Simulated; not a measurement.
The numbers below are computed, except where a source is named.
All-electron atom: Bk XLIV in [Kr] 4d10 4f8 (the NIST ground configuration). Code: a radial shooting solver on a logarithmic mesh with Libxc functionals. Model: scalar-relativistic Kohn-Sham, exchange-only LDA, spin-polarised, spherical densities, point nucleus; open shells are filled with parallel spins first (spin-orbit coupling, left out, can overturn this in heavy ions).

Radial electron density D(r) = 4 pi r^2 rho(r):

r (bohr)  D(r) (e/bohr)  spin D(r)
0.001523          48.38  -0.000785
0.001936          62.49  -0.000995
0.002461          78.94   -0.00123
0.003129          96.94   -0.00147
0.003977          114.9   -0.00169
0.005056          130.4   -0.00189
0.006428          140.3   -0.00208
0.008171          142.3   -0.00238
0.01039           136.4   -0.00311
0.01321           127.3   -0.00472
0.01679           124.2   -0.00764
0.02134           136.4    -0.0116
0.02735           164.3    -0.0140
0.03477           189.1   -0.00716
0.0442            189.4     0.0301
0.05618           165.9      0.169
0.07142           152.8      0.639
0.0908            171.4       2.03
0.1154            182.7       5.39
0.1467            145.6       11.5
0.1865            104.9       19.2
0.2371            109.8       23.8
0.3015            109.6       20.8
0.3832            65.00       11.9
0.4872            19.86       4.00
0.6193            2.815      0.696
0.7873           0.1602     0.0515
1.001          0.003017    0.00127

D(r) has 4 maxima, at r = 0.00766, 0.0392, 0.110, 0.270 bohr, and minima at 0.0159, 0.0697, 0.202 bohr, inside which lie 1.82, 10.82, 30.30 electrons.

Time and hardware: the calculation behind this took 0.21 s on one thread (processor not recorded).
